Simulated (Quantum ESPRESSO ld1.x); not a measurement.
Species: Ru3+. Configuration: [Ar] 3d10 4s2 4p5.75 4d5.25 (fractional occupations, a model configuration). All-electron calculation, scalar-relativistic Kohn-Sham, exchange-only LDA, spin-unpolarised, spherical densities, point nucleus. Program: ld1.x of Quantum ESPRESSO 7.5.

Normalised radial functions P(r) = r R(r), r in bohr:

```
   r/bohr * 2s (the largest magnitude, 2.72, reaches the edge; | marks zero)
 0.001141                             | *
 0.001485                             |  *
 0.001934                             |   *
 0.002538                             |    *
 0.003305                             |     *
 0.004304                             |      *
 0.005604                             |        *
 0.007356                             |          *
 0.009579                             |           *
  0.01247                             |            *
  0.01624                             |             *
  0.02132                             |            *
  0.02776                             |          *
  0.03615                             |     *
  0.04707                           * |
  0.06178                  *          |
  0.08044         *                   |
   0.1047   *                         |
   0.1364  *                          |
    0.179       *                     |
   0.2331               *             |
   0.3036                       *     |
   0.3953                           * |
   0.5147                             *
   0.6756                             *
   0.8797                             *
    1.145                             *
    1.492                             *
    1.958                             *
    2.549                             *
    3.319                             *
    4.322                             *
```

2s: eigenvalue -3184.9 eV, 1 radial node at r = 0.0443 bohr, <r> = 0.146 bohr, 90 % of the charge inside 0.225 bohr.

Run time: the calculation behind this took 0.58 s (wall time) on one thread (processor not recorded).
